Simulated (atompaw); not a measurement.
## Pseudopotential generation for Bk: PAW (atompaw), PBE, scalar-relativistic.

* Element: Bk (Z = 97)
* Generator: atompaw 4.2.0.5
* Type: PAW
* Functional: PBE
* Relativity: scalar-relativistic
* Frozen core: [Xe] 4f14 5d10
* Valence charge: 19
* Reference configuration: 5f9 6s2 6p6 6d0 7s2 7p0
* Partial waves: 6s (bound): rc 2.15 bohr; 7s (bound): rc 1.85 bohr; 6p (bound): rc 2.40 bohr; 7p (bound, empty): rc 2.85 bohr; 6d (bound, empty): rc 2.85 bohr; 6d channel at 3.8 Ry: rc 2.85 bohr; 5f (bound): rc 1.40 bohr; 5f channel at 2.55 Ry: rc 2.85 bohr
* Local potential: bessel scheme, radius 2.45 bohr
* Core correction: smooth core density matched at 2.40 bohr
* Augmentation charge: sinc compensation charge, radius 2.75 bohr; PAW radius 2.85 bohr; waves and projectors: custom rrkj vanderbiltortho

- Cutoffs needed: 100 Ry and 160 Ry (the cutoffs (Ry, on a coarse ladder) from which the occupation-weighted sum of valence levels, in a spherical-Bessel basis at the reference potential, stays within 10 and 1 mRy of its value at 400 Ry)
- Ghost test: no extra level below or beside the all-electron valence levels (s, p, d, f tested) (spherical-Bessel basis up to 400 Ry, 20 bohr box)
- Lowest eigenvalue of the overlap operator: 0.09 (p channel)
- Overlap eigenvalues printed by atompaw (projector basis): 0.109, 0.218, 0.456, 2.91, 5.21, 17.9, 21.4, 38
- Share of each valence orbital outside the PAW sphere: 6s 0 %, 7s 79 %, 6p 4 %, 7p 97 %, 6d 63 %, 5f 3 %

Cost: the atompaw run behind this took 15 s of wall time on one thread (processor not recorded).
